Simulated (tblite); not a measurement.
Run record: molecular-dynamics run, `FCc1ccccn1`.

Computed with GFN2-xTB (tblite), gas phase: Langevin dynamics at 200 K from the optimised GFN2-xTB geometry, time step 0.5 fs, friction 0.01 fs⁻¹, 2000 steps. The command runs a driver script over a list of jobs; the input below is this job's line of settings and its coordinates in Å. «temperature» is in K, «steps» counts time steps and «every» is the stride of the printed frames; «frames» go on to single points.

Command:
```bash
OMP_NUM_THREADS=1 python probes_run.py task.json out
```

Input:
```
{"job": {"kind": "md", "xc": "GFN2-xTB", "basis": "xTB", "temperature": 200, "steps": 2000, "every": 50, "frames": 5}, "charge": 0, "multiplicity": 1}
F      2.788770     0.974627     0.127130
C      2.186617    -0.231377    -0.119291
C      0.687584    -0.138909    -0.052641
C      0.030124     1.056275     0.210825
C     -1.354593     1.049148     0.252864
C     -2.025983    -0.143164     0.035949
C     -1.272467    -1.279239    -0.220023
N      0.047006    -1.281934    -0.265152
H      2.504371    -0.558507    -1.115395
H      2.558635    -0.941104     0.627369
H      0.592890     1.960946     0.377976
H     -1.898459     1.960844     0.453074
H     -3.103258    -0.190491     0.064333
H     -1.741916    -2.237586    -0.399185
```

Task: Estimate the output. One trajectory will do; the random numbers aren't given.

Result: 
```
t/fs     T/K      E/eV
    0.0   154.9   -640.64825
   25.0   111.6   -640.42923
   50.0   141.6   -640.37102
   75.0   184.4   -640.40447
  100.0   197.1   -640.38807
  125.0   195.5   -640.39361
  150.0   146.6   -640.32809
  175.0   263.7   -640.44537
  200.0   227.5   -640.23962
  225.0   246.8   -640.23244
  250.0   255.9   -640.29797
  275.0   183.9   -640.22194
  300.0   195.5   -640.40387
  325.0   165.9   -640.39246
  350.0   175.8   -640.43400
  375.0   235.1   -640.46397
  400.0   203.0   -640.33369
  425.0   187.6   -640.35100
  450.0   180.0   -640.33061
  475.0   179.6   -640.32592
  500.0   269.0   -640.35677
  525.0   221.3   -640.29566
  550.0   187.6   -640.39529
  575.0   194.2   -640.32727
  600.0   213.4   -640.30382
  625.0   167.0   -640.18138
  650.0   286.7   -640.36828
  675.0   214.4   -640.21200
  700.0   275.6   -640.28008
  725.0   221.7   -640.22755
  750.0   225.1   -640.07082
  775.0   237.6   -640.25724
  800.0   156.5   -640.11326
  825.0   242.1   -640.16828
  850.0   239.9   -640.18363
  875.0   261.7   -640.19183
  900.0   224.2   -640.27546
  925.0   185.1   -640.18255
  950.0   293.0   -640.39785
  975.0   179.9   -640.16677
 1000.0   194.0   -640.29690
```

E is the potential energy; T comes from the kinetic energy over all 3N coordinates.

Task: Sum up the printed frames.

Result: 41 frames over 1000 fs. T runs from 112 K (25 fs) to 293 K (950 fs), with a mean of 208 K over all frames and 223 K from 500 fs on. E starts at -640.648 eV, peaks 0.577 eV above that at 750 fs, and averages 0.398 eV above it from 500 fs on.

Task: Give the last frame.

Result: 0.21 Å rms from the start after alignment:
```
atom  x, y, z in Å  |  force x, y, z in eV/Å
F1      2.845    0.880   -0.547    0.291  -0.221  -0.053
C2      2.638   -0.224    0.222   -1.493  -0.297   0.995
C3      1.126   -0.473    0.385   -0.710   0.561   0.052
C4      0.155    0.531    0.204    0.590  -0.252   1.102
C5     -1.152    0.271    0.605   -0.302   0.929  -0.720
C6     -1.506   -0.963    1.066   -1.583  -1.223   1.050
C7     -0.506   -1.924    1.111   -0.381  -0.940   0.525
N8      0.729   -1.688    0.773    1.551   0.244  -0.232
H9      3.040   -1.140   -0.191    0.475   0.067  -0.465
H10     3.092   -0.055    1.232   -0.260   0.050  -0.636
H11     0.414    1.563    0.069    0.286   0.054  -0.582
H12    -1.895    1.067    0.493    0.267  -0.276   0.192
H13    -2.538   -1.202    1.499    1.480   0.435  -0.834
H14    -0.643   -2.959    1.504   -0.211   0.869  -0.395
```

Task: Estimate the wall time. Hardware: one thread of an Arm Neoverse N1, no GPU, shared host. And the peak memory of the process?

Result: About 16 s, with 0.18 GiB resident at the peak, the Python interpreter and its libraries included.
